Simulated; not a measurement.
A set of 12 reactions (isomerisation), with CCSD(T)/CBS values in kJ/mol:

```json
{"reaction": "`O[SiH](O)[SiH2]Cl` → `O[SiH2][SiH](O)Cl`", "ΔE": "8.6"}
{"reaction": "`NBNC=O` → `N=C(O)BN`", "ΔE": "104.1"}
{"reaction": "`CO[SiH2][SiH2]O` → `O[SiH2]OC[SiH3]`", "ΔE": "-17.6"}
{"reaction": "`C=C1B(Cl)C1C` → `C=C=C(C)BCl`", "ΔE": "-73.6"}
{"reaction": "`C=C1B(Cl)C1C` → `CC1=CB(Cl)C1`", "ΔE": "-132.7"}
{"reaction": "`NC(=O)[SiH3]` → `OC1N[SiH2]1`", "ΔE": "119.0"}
{"reaction": "`[SiH3][NH][AlH][SeH]` → `N[SiH2][AlH][SeH]`", "ΔE": "111.6"}
{"reaction": "`[CH3][GeH2][C]1=CC1` → `C=[CH][GeH]1[CH2][CH2]1`", "ΔE": "-57.4"}
{"reaction": "`CC(C)=N` → `C/C=N/C`", "ΔE": "38.1"}
{"reaction": "`BC1=CC1` → `CC1=CB1`", "ΔE": "-126.6"}
{"reaction": "`C#CS(C)(=O)=O` → `C=C(O)OC=S`", "ΔE": "-123.3"}
{"reaction": "`CC(=N)C=O` → `CCOC#N`", "ΔE": "29.5"}
```

Computed with an electronic-structure code on PBE0-D4/def2-TZVP structures; ΔE is electronic, products minus reactants. CCSD(T)/CBS is the MP2 limit (def2-TZVPP, def2-QZVPP) plus CCSD(T) − MP2 in def2-TZVPP, frozen cores. Functionals use def2-TZVPP. B3LYP here is the variant with VWN-RPA as its local correlation; programs differ in this. For Ge, Se outer-core shells are correlated without core-valence functions, which leaves a few kJ/mol of doubt a bond. Scalar relativity is left out up to krypton. One conformer a species, not always the lowest.

**Question.** Give the mean, mean absolute and largest difference (level minus CCSD(T)/CBS, kJ/mol) for: PBE-D4, PBE0-D4, B3LYP-D4, ωB97M-V, B2PLYP, PBE, PBE0, HF/def2-TZVPP, MP2/def2-TZVPP, CCSD/def2-TZVPP, CCSD(T)/def2-TZVPP, HF/def2-QZVPP, MP2/def2-QZVPP, SCS-MP2/def2-QZVPP. (An estimate is asked.)

**Answer.** Computed: 
```tsv
level	mean	mean absolute	largest
PBE-D4	1.2	10.2	-24.2
PBE0-D4	-0.5	8.3	-25.9
B3LYP-D4	-0.2	9.3	-30.3
ωB97M-V	-1.6	5.2	-25.8
B2PLYP	0.4	6.6	15.3
PBE	0.9	11.0	-26.2
PBE0	-0.7	9.0	-28.8
HF/def2-TZVPP	-3.6	19.3	-47.4
MP2/def2-TZVPP	2.2	5.8	12.7
CCSD/def2-TZVPP	-1.9	5.2	-26.1
CCSD(T)/def2-TZVPP	-1.1	3.6	-22.6
HF/def2-QZVPP	-2.9	18.8	-47.0
MP2/def2-QZVPP	3.1	6.8	28.1
SCS-MP2/def2-QZVPP	2.7	5.9	20.5
```

The largest T1 diagnostic in the set is 0.016, for `NC(=O)[SiH3]` (customary mark 0.02).

CCSD(T)/CBS is a level of theory with its own doubt, and the functionals carry their triple-zeta basis error, so these figures describe this set and don't rank the functionals.

Wall times of runs on species here (9 to 13 atoms): PBE-D4/def2-TZVPP single point (23 runs), 1.2 to 7 s each on 2 to 4 threads, plus one NVIDIA H100 GPU for 3 of the runs; B97M-V/def2-TZVPP single point (14 runs), 3.4 to 20 s each on 2 to 4 threads; MP2/def2-QZVPP single point (23 runs), 3.6 to 62 s each on 2 to 4 threads, plus one NVIDIA H100 GPU for 4 of the runs; PBE0-D4/def2-TZVP vibrational analysis (14 runs), 60 s to 4.8 min each on 2 to 4 threads. They ran on various AMD EPYC, Arm Neoverse and Intel Xeon processors (where recorded). Some hosts and some GPUs were shared, and the program was a development build.
